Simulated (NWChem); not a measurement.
```tsv
	SMILES	formula	geometry optimised at
A	[Se](Cl)[SiH3]	SiH3SeCl	PBE0/def2-SVP
B	Fc1ccoc1F	C4H2F2O	PBE0/def2-SVP
C	[NH2][GeH2][OH]	GeNH5O	PBE0/def2-SVP
D	C[O][Be][Cl]	CH3BeClO	B3LYP/6-31G* (spherical d)
```

Rank by dipole moment, lowest first, as NWChem gives it at TPSS/STO-3G. Flexible species stand in one conformer each, which need not be the lowest.

B (0.28 D), C (0.86 D), A (2.79 D), D (3.92 D)
